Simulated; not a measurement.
```yaml
crystal:
  periodic: [false, false, false]
  atoms:
    - {symbol: C, position_ang: [-0.830725, -0.564338, 0.728712]}
    - {symbol: Sn, position_ang: [0.623696, 0.328307, -0.515717]}
    - {symbol: F, position_ang: [2.341511, 0.187152, 0.302584]}
    - {symbol: F, position_ang: [0.833539, -0.709555, -2.102930]}
    - {symbol: I, position_ang: [0.322358, 2.843386, -1.264323]}
    - {symbol: H, position_ang: [-0.889835, -0.003003, 1.659513]}
    - {symbol: H, position_ang: [-0.518009, -1.589791, 0.921477]}
    - {symbol: H, position_ang: [-1.790335, -0.549157, 0.214986]}
basis:
  gaussian: {orbitals: def2-TZVPD, fitting: {mean_field: cc-pVTZ-jkfit}}
magnetization: {spin_polarized: true, initial_magnetization: 0}
hamiltonian: {xc: {name: HF}}
correlation: {active_space: {window: {electrons: 40, orbitals: 30}}}
```

```sh
$ dft run in.yaml --threads 4 --pin off --events-out ev --progress --plain --max-ram 10444MiB
```

Q: How does the program answer? (Best estimate.)

A: Computed: The program refused the input.
```
Error: invalid value for `correlation.active_space`: it starts from restricted Hartree–Fock orbitals; set hamiltonian.xc: hf without magnetization.spin_polarized
```
